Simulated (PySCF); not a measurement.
The PySCF input:
```python
from pyscf import gto, scf, dft
from pyscf.geomopt import geometric_solver
from pyscf.hessian import thermo

mol = gto.Mole()
mol.atom = '''
    C    -0.000000   -0.000000   -0.596862
    C     0.000000    0.000000    0.596862
    H     0.000000    0.000000    1.646575
    H    -0.000000   -0.000000   -1.646575
'''
mol.basis = '6-31g'
mol.charge = 0
mol.spin = 0
mol.verbose = 3
mol.build()

def method(m):
    mf = dft.RKS(m)
    mf.xc = 'pbe0'
    return mf

conv, mol_eq = geometric_solver.kernel(method(mol), maxsteps=100, convergence_set='GAU_TIGHT')
print('optimisation converged:', conv)
print(mol_eq.tostring(format='xyz'))
mf = method(mol_eq)
mf.kernel()
hess = mf.Hessian().kernel()
freq = thermo.harmonic_analysis(mf.mol, hess)
print('frequencies / cm-1', freq['freq_wavenumber'].round(1))
th = thermo.thermo(mf, freq['freq_au'], 298.15, 101325)
thermo.dump_thermo(mf.mol, th)
```

**Question.** Give the nuclear repulsion energy at the level PBE0/6-31G, optimisation and frequencies run with PySCF.

**Answer.** 24.6495 Eh

**Question.** What number of basis functions does PBE0/6-31G, optimisation and frequencies give?

**Answer.** 22
